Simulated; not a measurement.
Reactions of C5H10O (`C=COC(C)C`).

Computed with an electronic-structure code on PBE0-D4/def2-TZVP structures; ΔE is electronic, products minus reactants. CBS: MP2 limit from def2 TZ/QZ plus the TZ coupled-cluster correction, frozen cores. This one scheme is used for every species, atoms too. Functionals use def2-TZVPP. B3LYP here is the variant with VWN-RPA as its local correlation; programs differ in this. Open shells (•) are unrestricted, without spin–orbit coupling. Spin–orbit coupling would lower the free atoms: a little for C, O. Bonds to V are less sure, by a few kJ/mol each and by 10 to 20 or more in all where they break to atoms, as the def2 sets lack core-valence functions. Scalar relativity is left out up to krypton. Each species was taken in one conformer, which may not be the lowest.

```csv
reaction,ωB97M-V (eV),B3LYP-D4 (eV),HF/CBS(def2) (eV)
`C=COC(C)C` + H–F → `C=COC(C)F` + CH₄,-0.04,-0.06,-0.20
`C=COC(C)C` + H₂ → `C=COCC` + CH₄,-0.62,-0.65,-0.87
`C=COC(C)C` → 5 C• + 10 H• + O•,67.28,67.17,49.76
`C=COC(C)C` + `[O]=[V]([OH])([OH])[OH]` → `C[O][V](=[O])([OH])[OH]` + `C=COCC`,0.62,0.52,0.47
`C=COC(C)C` + `CC(C)C(C)(C)C` → `CCC(C)(C)C(C)C` + `C=COCC`,0.13,0.14,0.15
`C=COC(C)C` → `C=COCC` + `[CH2]` (triplet),4.64,4.51,3.02
```

**Question.** Give the CCSD(T)/CBS values in the same order. (Best estimate.)

**Answer.** The calculation gave: 0.10, -0.59, 67.06, 0.62, 0.14, 4.62 eV.

Largest T1 diagnostic: 0.032, for `[O]=[V]([OH])([OH])[OH]`, so its coupled-cluster energy is less sure.

Wall-clock times of runs on species here (2 to 26 atoms): PBE0-D4/def2-TZVPP single point (11 runs), 0.05 to 3.7 s each on 2 to 6 threads, plus one NVIDIA H100 GPU for 4 of the runs; PBE0-D4/def2-TZVP vibrational analysis (9 runs), 0.15 s to 3.8 min each on 2 to 4 threads, plus one NVIDIA H100 GPU for 2 of the runs. They ran on various AMD EPYC and Arm Neoverse processors (where recorded). Some hosts and some GPUs were shared with other jobs. The program was a development build.
